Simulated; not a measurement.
A structure relaxed at r2SCAN-D4/def2-SVP, charge -2, singlet:

```tsv
atom	x (Å)	y (Å)	z (Å)
B1	-3.400	-0.228	-1.958
B2	-1.904	0.399	-2.689
B3	-2.030	-1.318	-2.284
B4	-3.340	0.182	-0.218
B5	-0.518	-0.434	-1.916
B6	-2.922	-1.454	-0.765
B7	-1.801	1.061	0.101
B8	-1.933	-0.677	0.515
B9	-2.720	1.323	-1.423
B10	3.415	0.253	1.930
B11	2.946	1.388	0.641
B12	2.081	1.406	2.184
B13	2.673	-1.324	1.528
B14	1.160	1.535	0.655
B15	1.919	-0.265	2.736
B16	1.755	-1.140	-0.010
B17	0.880	-1.128	1.554
B18	3.321	-0.292	0.242
C19	-1.213	-1.492	-0.788
C20	-1.025	1.103	-1.403
C21	0.643	0.515	1.908
C22	1.954	0.489	-0.422
Fe23	-0.010	-0.018	0.020
H24	-0.785	-2.488	-0.648
H25	-0.460	1.990	-1.708
H26	-4.433	-0.303	-2.590
H27	-1.789	0.830	-3.814
H28	-2.018	-2.215	-3.095
H29	-4.349	0.405	0.418
H30	0.425	-0.660	-2.637
H31	-3.547	-2.462	-0.521
H32	-1.809	2.010	0.855
H33	-2.069	-1.174	1.610
H34	-3.187	2.411	-1.679
H35	-0.184	0.828	2.551
H36	2.077	0.782	-1.470
H37	4.468	0.363	2.521
H38	3.617	2.303	0.222
H39	2.087	2.333	2.961
H40	3.201	-2.372	1.837
H41	0.722	2.627	0.382
H42	1.818	-0.501	3.919
H43	1.797	-2.029	-0.833
H44	0.211	-2.010	2.041
H45	4.275	-0.545	-0.460
```

Problem. Give its formula, name or SMILES and point group.

Solution. [Fe(1,7-C2B9H11)2]2- (C₄H₂₂B₁₈Fe²⁻). Point group C2 (tolerance 0.1 Å).

Problem. Summarise the bond lengths by kind (pairs closer than 1.2 times the sum of covalent radii, bridged metal pairs left out).

Solution. 34 × B–B 1.77 to 1.80 Å; 16 × B–C 1.69 to 1.71 Å; 6 × B–Fe 2.04 to 2.09 Å; 4 × C–Fe 2.07 to 2.08 Å; 18 × B–H 1.21 Å; 4 × C–H 1.09 Å. The metal has 10 neighbours: B 2.04 Å, B 2.09 Å, B 2.09 Å, B 2.04 Å, B 2.09 Å, B 2.09 Å, C 2.07 Å, C 2.08 Å, C 2.07 Å, C 2.08 Å.

Single mean-field runs in def2-SVP are fitted with def2-universal-jkfit. A multiply charged anion in the gas phase is held together partly by the finite basis. The restricted singlet is unstable towards broken spin symmetry in Hartree–Fock (as tested in another run); at r2SCAN-D4/def2-SVP this wasn't settled. The highest occupied level of the charge -2 singlet lies above zero (up to 2.06 eV). The electron is either unbound and held by the finite basis, or the level is raised by self-interaction error.

Timing: the r2SCAN-D4/def2-SVP relaxation behind this (45 atoms in its input) needed 50 s on one NVIDIA H100 GPU, with 2 threads of AMD EPYC 7R13. Launch command: `dft run in.yaml --threads 2 --pin off --events-out ev --progress --plain --max-ram 22528MiB --backend cuda --devices 0, --max-vram 18GiB`. The host and GPU were shared, and the program was a development build.
